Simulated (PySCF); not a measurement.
**Removing the step error of a finite difference**

System: C2H10BNSi (SMILES CB(C)N[SiH3]), singlet, at a GFN2-xTB geometry. Level: CAMB3LYP/6-31G, polarisability (PySCF). Sums are taken with unrounded values, so a last digit can differ.

Second differences of the energy in a field along z gave a polarisability along z of 56.472 bohr³ at step 0.005 and 56.573 bohr³ at step 0.02 (atomic units).

**Question.** Extrapolate to zero step.

**Answer.** The leading error of a symmetric difference goes as h², so A(h) = A0 + c h². Then c = (56.573 - (56.472))/(0.02² - 0.005²) = 270 (atomic units) and A0 = 56.472 - c × 0.005² = 56.465 bohr³. The analytic value from the same program and level is 56.465 bohr³: the smaller step missed it by 0.007, the extrapolation by 0.000.
